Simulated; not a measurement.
Program: an electronic-structure code.

Input:

```yaml
crystal:
  lattice:
    - [10.04, 0.0, 0.0]
    - [-5.02, 8.694895, 0.0]
    - [0.0, 0.0, 13.0]
  atoms:
    - { symbol: B, position: [0.00027702, -0.00141391, 0.07016008] }
    - { symbol: "N", position: [0.16694186, 0.08192568, 0.07017914] }
    - { symbol: B, position: [0.00024927, 0.24864983, 0.06996211] }
    - { symbol: "N", position: [0.16693634, 0.33192428, 0.07002444] }
    - { symbol: B, position: [0.00023302, 0.49854715, 0.06991435] }
    - { symbol: "N", position: [0.16693465, 0.58192178, 0.06997532] }
    - { symbol: B, position: [0.00025705, 0.74855444, 0.07010154] }
    - { symbol: "N", position: [0.16694406, 0.83192961, 0.07012263] }
    - { symbol: B, position: [0.2502558, -0.00142041, 0.07015724] }
    - { symbol: "N", position: [0.41694542, 0.08192249, 0.0701642] }
    - { symbol: B, position: [0.2502784, 0.24861208, 0.07009522] }
    - { symbol: "N", position: [0.41694488, 0.33192413, 0.07005747] }
    - { symbol: B, position: [0.25026036, 0.49859278, 0.06999783] }
    - { symbol: "N", position: [0.41694181, 0.5819229, 0.07001284] }
    - { symbol: B, position: [0.25023211, 0.74855165, 0.07003673] }
    - { symbol: "N", position: [0.41693154, 0.83191288, 0.06998305] }
    - { symbol: B, position: [0.50023711, -0.00143835, 0.06993523] }
    - { symbol: "N", position: [0.66692204, 0.08188986, 0.07000595] }
    - { symbol: B, position: [0.50034533, 0.24864506, 0.07000438] }
    - { symbol: "N", position: [0.66694159, 0.33192504, 0.06974159] }
    - { symbol: B, position: [0.50028953, 0.49859639, 0.07003004] }
    - { symbol: "N", position: [0.66694694, 0.58192041, 0.07004252] }
    - { symbol: B, position: [0.50026321, 0.74856581, 0.06999678] }
    - { symbol: "N", position: [0.66694262, 0.83191492, 0.0700264] }
    - { symbol: B, position: [0.75029463, -0.00142872, 0.06992801] }
    - { symbol: "N", position: [0.91693678, 0.08192431, 0.07013744] }
    - { symbol: B, position: [0.75035828, 0.24871833, 0.07010947] }
    - { symbol: "N", position: [0.91695082, 0.33193343, 0.06957994] }
    - { symbol: B, position: [0.75028623, 0.49855934, 0.06998255] }
    - { symbol: "N", position: [0.91694689, 0.58193459, 0.06997732] }
    - { symbol: B, position: [0.75028172, 0.7485574, 0.07007644] }
    - { symbol: "N", position: [0.91694439, 0.83193018, 0.07014732] }
    - { symbol: C, position: [0.71028335, 0.17406089, 0.32217722] }
    - { symbol: O, position: [0.64177874, 0.06750574, 0.37100412] }
basis:
  ecutwfc: 420.0
kpoints:
  mp_grid: { grid: [1, 1, 1] }
hamiltonian:
  xc: pbesol
scf:
  occupations: { method: gaussian, width: 0.05 }
  lower_state_search: "off"
  max_iter: 63
neb:
  images: 5
  f_tol: 0.05
  initial_path: idpp
  max_iterations: 8
  final_atoms:
    - { symbol: B, position: [-0.00750103, 0.00020737, 0.06660624] }
    - { symbol: "N", position: [0.15918845, 0.08351297, 0.0666495] }
    - { symbol: B, position: [-0.00750057, 0.25011524, 0.06661701] }
    - { symbol: "N", position: [0.15918783, 0.33351354, 0.0666876] }
    - { symbol: B, position: [-0.00748506, 0.50016984, 0.06685824] }
    - { symbol: "N", position: [0.15918628, 0.58351303, 0.06685021] }
    - { symbol: B, position: [-0.00748999, 0.75019284, 0.06684398] }
    - { symbol: "N", position: [0.15918542, 0.83351212, 0.06679778] }
    - { symbol: B, position: [0.24248341, 0.00017992, 0.06674392] }
    - { symbol: "N", position: [0.40918417, 0.0835162, 0.06672273] }
    - { symbol: B, position: [0.24249544, 0.2501648, 0.06669815] }
    - { symbol: "N", position: [0.40919244, 0.33351752, 0.06677335] }
    - { symbol: B, position: [0.24249513, 0.50014857, 0.06680994] }
    - { symbol: "N", position: [0.40918792, 0.58351406, 0.06685248] }
    - { symbol: B, position: [0.24247822, 0.75016233, 0.06687144] }
    - { symbol: "N", position: [0.40919331, 0.83352127, 0.06691578] }
    - { symbol: B, position: [0.49248325, 0.00018473, 0.06671946] }
    - { symbol: "N", position: [0.65917179, 0.08351232, 0.06681509] }
    - { symbol: B, position: [0.49251578, 0.25019343, 0.06677358] }
    - { symbol: "N", position: [0.65919296, 0.33351805, 0.06686247] }
    - { symbol: B, position: [0.49252572, 0.50017585, 0.06684963] }
    - { symbol: "N", position: [0.65919359, 0.58352231, 0.06693013] }
    - { symbol: B, position: [0.49252402, 0.75016483, 0.06686118] }
    - { symbol: "N", position: [0.65918376, 0.83352126, 0.06695501] }
    - { symbol: B, position: [0.74267767, 0.00023785, 0.06688209] }
    - { symbol: "N", position: [0.90922431, 0.08352846, 0.06617846] }
    - { symbol: B, position: [0.74257014, 0.25023177, 0.06679977] }
    - { symbol: "N", position: [0.90918475, 0.33351095, 0.06679249] }
    - { symbol: B, position: [0.74253605, 0.50020022, 0.06689322] }
    - { symbol: "N", position: [0.90918711, 0.58351262, 0.0668873] }
    - { symbol: B, position: [0.74256456, 0.75019865, 0.06693384] }
    - { symbol: "N", position: [0.90918807, 0.83351282, 0.06679254] }
    - { symbol: C, position: [0.69040551, 0.00061139, 0.31574303] }
    - { symbol: O, position: [0.57663408, -0.03424353, 0.35472474] }
  order_check: true
  spring: -5.0
```

Command:

```bash
$ dft run input.yaml --threads 2 --pin off --max-ram 5120MiB --backend cpu --events-out ev --progress --plain --runs-dir out
```

What happens when this is run?

The program refused the input.

```
Error: invalid value for `neb.spring`: must be finite and > 0; got -5 eV/Å²
```

The PBEsol path search behind this (34 atoms in its input) lasted 0.02 s of wall time on 2 threads of Intel Xeon 6975P-C (Granite Rapids). The host was shared with other jobs. The program was a development build.
